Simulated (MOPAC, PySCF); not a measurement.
Constitutional and geometric isomers with formula C3H4O. Isolated molecules, 0 K electronic values unless said otherwise. One relaxed conformer stands for each flexible species; it need not be the lowest. Strings in code marks are SMILES.

Quantity: electronic energy of isomers of C3H4O relative to `CC=C=O`, in kcal/mol. Semi-empirical values (MOPAC) are differences of heats of formation.

Level 1: B3LYP-D3(BJ)/def2-TZVP // M06-2X/def2-TZVP (PySCF)
Level 2: PBE-D3(BJ)/def2-TZVP // M06-2X/def2-TZVP (PySCF)
Level 3: PBE/6-31G* // M06-2X/def2-TZVP (PySCF)
Level 4: PM7 // M06-2X/def2-TZVP (MOPAC)

```tsv
species	level 2	level 3	level 4
`OC1C=C1` (H–O–C–C torsion 97°)	44.4	48.5	50.6
`O=C1CC1`	19.3	17.6	17.5
`CC1=CO1`	68.5	70.2	70.2
```

Q: What does level 1 give for each, and how far do the other levels lie from it on average?

A: 
- `OC1C=C1` (H–O–C–C torsion 97°): 46.7
- `O=C1CC1`: 22.2
- `CC1=CO1`: 71.5
Mean absolute difference from level 1, which has limits of its own, over these rows (drawn at random from the members that have all these levels): level 2 2.72 kcal/mol, level 3 2.61 kcal/mol, level 4 3.35 kcal/mol.
